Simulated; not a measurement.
The numbers below are computed, except where a source is named.
All-electron atom: Fl I in [Rn] 5f14 6d10 7s2 7p2 (a chosen configuration; the ground configuration is not known).

Level of theory: scalar-relativistic Kohn-Sham, r2SCAN, spin-polarised, spherical densities, finite nucleus; open shells are filled with parallel spins first (spin-orbit coupling, left out, can overturn this in heavy ions); meta-GGA in the generalised Kohn-Sham scheme; Fermi nuclear charge, rms radius 6.1 fm (estimated from 0.836 A^(1/3) + 0.57 fm) (a radial shooting solver on a logarithmic mesh with Libxc functionals).

Energy parts (Ry):
total: -98474.6266
kinetic: 132489.0054
electron-nucleus: -264364.1353
Hartree: 34811.7250
exchange-correlation: -1411.2217

Orbitals (lengths in bohr, moments of r in powers of bohr; <r^-3> diverges for s and p1/2; r(max) is where P^2 peaks; r(90%) holds 90 % of the orbital's charge):
| orbital | occ. | eigenvalue (Ry) | <r^4> | r(max) | r(90%) | <r^-3> |
|---|---|---|---|---|---|---|
| 1s up | 1 | -14848.68 | 5.537e-08 | 0.005005 | 0.0181 | - |
| 1s down | 1 | -14848.68 | 5.537e-08 | 0.005005 | 0.0181 | - |
| 2s down | 1 | -3053.928 | 6.644e-06 | 0.03306 | 0.0631 | - |
| 2s up | 1 | -3053.928 | 6.644e-06 | 0.03306 | 0.0631 | - |
| 2p up | 3 | -2263.198 | 8.425e-06 | 0.03107 | 0.0669 | 126800 |
| 2p down | 3 | -2263.198 | 8.425e-06 | 0.03107 | 0.0669 | 126800 |
| 3s up | 1 | -823.7975 | 0.0002377 | 0.09611 | 0.154 | - |
| 3s down | 1 | -823.7971 | 0.0002377 | 0.09611 | 0.154 | - |
| 3p up | 3 | -613.0194 | 0.0003653 | 0.1053 | 0.172 | 33710 |
| 3p down | 3 | -613.0190 | 0.0003653 | 0.1053 | 0.172 | 33710 |
| 3d up | 5 | -489.5913 | 0.0002979 | 0.08761 | 0.164 | 2865 |
| 3d down | 5 | -489.5910 | 0.0002979 | 0.08761 | 0.164 | 2865 |
| 4s up | 1 | -238.3028 | 0.004420 | 0.2134 | 0.317 | - |
| 4s down | 1 | -238.3021 | 0.004419 | 0.2134 | 0.317 | - |
| 4p up | 3 | -170.0674 | 0.007363 | 0.2403 | 0.361 | 9883 |
| 4p down | 3 | -170.0668 | 0.007363 | 0.2403 | 0.361 | 9883 |
| 4d up | 5 | -122.9567 | 0.009006 | 0.2434 | 0.381 | 795.0 |
| 4d down | 5 | -122.9561 | 0.009005 | 0.2434 | 0.381 | 795.0 |
| 4f up | 7 | -79.95082 | 0.008111 | 0.2051 | 0.373 | 186.1 |
| 4f down | 7 | -79.95020 | 0.008111 | 0.2051 | 0.373 | 186.1 |
| 5s up | 1 | -63.10304 | 0.06384 | 0.4253 | 0.616 | - |
| 5s down | 1 | -63.10111 | 0.06384 | 0.4253 | 0.616 | - |
| 5p up | 3 | -40.46523 | 0.1180 | 0.4891 | 0.719 | 2826 |
| 5p down | 3 | -40.46388 | 0.1180 | 0.4891 | 0.719 | 2826 |
| 5d up | 5 | -23.15303 | 0.1996 | 0.5368 | 0.822 | 203.5 |
| 5d down | 5 | -23.15142 | 0.1996 | 0.5368 | 0.822 | 203.5 |
| 6s up | 1 | -12.08577 | 1.069 | 0.8368 | 1.25 | - |
| 6s down | 1 | -12.08071 | 1.071 | 0.8368 | 1.25 | - |
| 5f up | 7 | -7.33601 | 0.4512 | 0.5875 | 1.01 | 35.85 |
| 5f down | 7 | -7.33359 | 0.4512 | 0.5874 | 1.01 | 35.85 |
| 6p up | 3 | -5.81804 | 2.735 | 1.017 | 1.58 | 590.3 |
| 6p down | 3 | -5.81797 | 2.730 | 1.017 | 1.58 | 589.4 |
| 6d up | 5 | -1.29803 | 13.27 | 1.293 | 2.33 | 26.00 |
| 6d down | 5 | -1.28476 | 11.93 | 1.292 | 2.28 | 26.54 |
| 7s up | 1 | -1.19938 | 47.00 | 1.901 | 3.22 | - |
| 7s down | 1 | -1.12697 | 39.39 | 1.872 | 3.08 | - |
| 7p up | 2 | -0.28364 | 336.0 | 2.837 | 5.28 | 42.41 |

The highest occupied level is 7p up at -3.859 eV. Summed over all electrons, <r^2> = 92.02 bohr^2, which gives a Langevin (diamagnetic) susceptibility term of -72.9 x 10^-6 cm^3/mol. Spin moment in Bohr magnetons: 2. The spin density at the nucleus is -240.0 e/bohr^3 (1s -4.0, 2s 2.5, 3s 1.5, 4s 0.5, 5s 1.7, 6s 6.5, 7s -248.8). The density falls to 0.001 e/bohr^3 at r = 4.82 bohr.

Run time: the run behind this took 0.27 s (wall time) on one thread (processor not recorded).
